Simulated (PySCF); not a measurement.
Geometry (Å), atoms numbered from 1 in this order:
```xyz
10

Cu    0.0141    0.1287   -1.7426
N    -0.0021    0.0829    0.0995
C     0.0012    0.0314    1.2551
C     0.0038   -0.0402    2.7005
H    -0.0166    0.9712    3.1322
H     0.9085   -0.5596    3.0495
H    -0.8795   -0.5943    3.0507
N     0.0327    0.2668   -3.5572
H     0.8397   -0.1896   -3.9866
H    -0.7772   -0.1741   -3.9967
```

Theoretical values (PySCF): geometry from PBE0-D3(BJ)/def2-SVP, NMR shieldings at B3LYP/pcSseg-1 (pcSseg-2 on Cu)/GIAO. Non-relativistic Hamiltonian, no solvent, one computed conformer, rapidly exchanging positions averaged.

References, each an isolated molecule treated in the same way: ¹³C, ¹H against TMS; ¹⁵N against NH3.

```json
{"atoms": "C3", "nucleus": "¹³C", "count": "1", "δ (ppm)": "112.0"}
{"atoms": "N2", "nucleus": "¹⁵N", "count": "1", "δ (ppm)": "239.3"}
{"atoms": "C4", "nucleus": "¹³C", "count": "1", "δ (ppm)": "1.3"}
{"atoms": "N8", "nucleus": "¹⁵N", "count": "1", "δ (ppm)": "-30.9"}
{"atoms": "H5/H6/H7", "nucleus": "¹H", "count": "3", "δ (ppm)": "?"}
{"atoms": "H9/H10", "nucleus": "¹H", "count": "2", "δ (ppm)": "?"}
```

Estimate the values marked ?.

## Answers


- H5/H6/H7: 2.15 ppm, hydrogen on a carbon bonded to C
- H9/H10: -1.99 ppm, hydrogen on a nitrogen bonded to Cu

The OH or NH signal is concentration- and solvent-dependent in practice; the value given is the gas-phase one. Shifts are as computed, not scaled to solution data. Of 1211 compounds with measured shifts, 218 miss one by over three times the rms of a fit or turn the order of signals round; such compounds aren't used in these exercises. Experimental scales use liquid or dissolved standards, which lie at an offset from isolated NH3 (liquid NH3: subtract about 20 ppm). Unscaled 15N shifts of sp2 nitrogen come out 20 to 40 ppm too high even then.

Time and hardware: the B3LYP/pcSseg-1 Cu:pcSseg-2 NMR shielding run behind this (10 atoms in its input) took 29 s of wall time on one thread of Arm Neoverse N1, with a peak memory of 0.9 GiB. The host was shared with other jobs, which can slow a run.
